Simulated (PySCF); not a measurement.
# ¹⁹F chemical shifts

PySCF 2.14.0 with density-fitted response routines calculation with GFN2-xTB geometry and GIAO PBE0/pcSseg-1 shieldings; fast rotation and ring inversion assumed for equivalent nuclei, no relativistic terms, no solvent, single conformer.

Shieldings were converted by a linear fit to measured shifts: ¹⁹F: δ = 146.13 − 0.903σ +14.6 on sp3 carbon (rms 6.0 ppm, 223 shifts, 7.0 ppm with the 5 outliers that the fit left out vs CFCl3, solution or neat liquid). Occasional misses reach two or three times the rms, and more in compound classes unlike the fitted ones.

(1) Give the ¹⁹F shifts of `C[Si@](N)(C[SiH3])C(F)(F)F`, `C[SiH2]N[C@@H](C)C(F)F`, `CN[SiH2]C(F)(F)F`, `CN(C)[SiH2][C@@H](F)CF`, `FC(F)(F)[SiH2]NCC[SiH3]`.

(2) Order these by ¹⁹F shift, lowest first.
A. C[C@@H]1[C@H](F)[C@@]12[SiH2]CCS2
B. CC[Si@H](N[SiH3])C(F)(F)F
C. C[Si@@H]([SiH3])NCC(F)(F)F

## Answers

(1) 
| compound | environment | δ (ppm) |
| --- | --- | --- |
| C[Si@](N)(C[SiH3])C(F)(F)F | fluorine of a CF3 group (×3) | -68.9 |
| [CH3:1][SiH2:2][NH:3][C@@H:4]([CH3:5])[CH:6]([F:7])[F:8] | F8: fluorine of a CF2 group | -120.5 |
| [CH3:1][SiH2:2][NH:3][C@@H:4]([CH3:5])[CH:6]([F:7])[F:8] | F7: fluorine of a CF2 group | -143.8 |
| CN[SiH2]C(F)(F)F | fluorine of a CF3 group (×3) | -59.3 |
| [CH3:1][N:2]([CH3:3])[SiH2:4][C@@H:5]([F:6])[CH2:7][F:8] | F8: fluorine on an sp3 carbon | -232.5 |
| [CH3:1][N:2]([CH3:3])[SiH2:4][C@@H:5]([F:6])[CH2:7][F:8] | F6: fluorine on an sp3 carbon | -241.1 |
| FC(F)(F)[SiH2]NCC[SiH3] | fluorine of a CF3 group (×3) | -61.2 |

(2) A (-219.2 ppm, fluorine on an sp3 carbon), C (-76.7 ppm, fluorine of a CF3 group), B (-64.3 ppm, fluorine of a CF3 group).

Timing: 8 timed runs behind this (PBE0/pcSseg-1 NMR shielding; inputs of 13 to 20 atoms) took 13 s to 1.8 min of wall time each (median 53 s), on one thread of Arm Neoverse N1 or Arm Neoverse V1 (where recorded). Some hosts were shared, so the times are rough.
